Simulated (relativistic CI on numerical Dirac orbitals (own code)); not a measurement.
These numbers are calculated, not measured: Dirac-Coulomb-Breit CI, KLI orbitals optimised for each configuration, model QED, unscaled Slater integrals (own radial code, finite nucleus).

Configurations in the expansion (outside the closed core [Ne]): 3s²3p⁶3d⁹, 3s²3p⁵3d¹⁰, 3s3p⁶3d¹⁰, 3s²3p⁶3d⁸4s, 3s²3p⁶3d⁸4p, 3s²3p⁴3d¹⁰4s, 3s²3p⁶3d⁸4d, 3s²3p⁵3d⁹4s, 3s²3p⁶3d⁸4f, 3s²3p⁴3d¹⁰4p, 3s²3p⁴3d¹⁰4d, 3s²3p⁵3d⁹4p, 3s²3p⁶3d⁷4s², 3s3p⁵3d¹⁰4s, 3s²3p⁶3d⁷4s4p, 3s²3p⁵3d⁹4d, 3s3p⁵3d¹⁰4p, 3s²3p⁶3d⁸5s, 3s²3p⁵3d⁹4f, 3s²3p⁶3d⁷4s4d, 3s3p⁶3d⁹4s, 3s²3p⁶3d⁷4p², 3s3p⁵3d¹⁰4d, 3s²3p⁵3d⁸4s², 3s²3p⁶3d⁸5p, 3s²3p⁶3d⁷4p4d, 3p⁶3d¹⁰4s, 3s²3p⁶3d⁸5d, 3s3p⁶3d⁹4p, 3s²3p⁵3d⁸4s4p, 3s²3p⁶3d⁸5f, 3s²3p⁶3d⁸5g, 3s²3p⁶3d⁷4d², 3p⁶3d¹⁰4p, 3s²3p⁵3d⁸4s4d, 3s²3p⁵3d⁸4p². Levels of other configurations are missing.

At this charge energies of transitions that change n are usually good to better than 1 %, and those within a shell (Δn = 0) to a few per cent.

Outline of the computed level scheme of Bk LXXI. Lowest level of each configuration: 3s²3p⁶3d⁹ ²D5/2 at 0.00 eV; 3s²3p⁵3d¹⁰ ²P°3/2 at 799.92 eV; 3s3p⁶3d¹⁰ ²S1/2 at 2408.39 eV; 3s²3p⁶3d⁸4s ⁴F9/2 at 3080.68 eV; 3s²3p⁶3d⁸4p ⁴D°7/2 at 3237.88 eV.

Some strong electric-dipole decays among the lowest 45 levels: 3s²3p⁶3d⁸4p ²D°3/2 → 3s²3p⁶3d⁹ ²D3/2 (5.5e+13 s⁻¹); 3s3p⁶3d¹⁰ ²S1/2 → 3s²3p⁵3d¹⁰ ²P°3/2 (5.1e+13 s⁻¹); 3s²3p⁵3d¹⁰ ²P°1/2 → 3s²3p⁶3d⁹ ²D3/2 (5.0e+13 s⁻¹); 3s²3p⁶3d⁸4p ²P°3/2 → 3s²3p⁶3d⁹ ²D5/2 (4.4e+13 s⁻¹); 3s²3p⁶3d⁸4p ²D°5/2 → 3s²3p⁶3d⁹ ²D5/2 (3.5e+13 s⁻¹); 3s²3p⁶3d⁸4p ²F°7/2 → 3s²3p⁶3d⁹ ²D5/2 (3.5e+13 s⁻¹); 3s²3p⁶3d⁸4p ²D°5/2 → 3s²3p⁶3d⁹ ²D5/2 (3.1e+13 s⁻¹); 3s²3p⁶3d⁸4p ⁴D°3/2 → 3s²3p⁶3d⁹ ²D5/2 (3.0e+13 s⁻¹).

LS names give the leading component of a level, which can be under half, so a name can repeat, a term be missing and a line seem to break the LS rules.

Time and hardware: the calculation behind this needed 3.5 s (wall time) on one thread (processor not recorded).
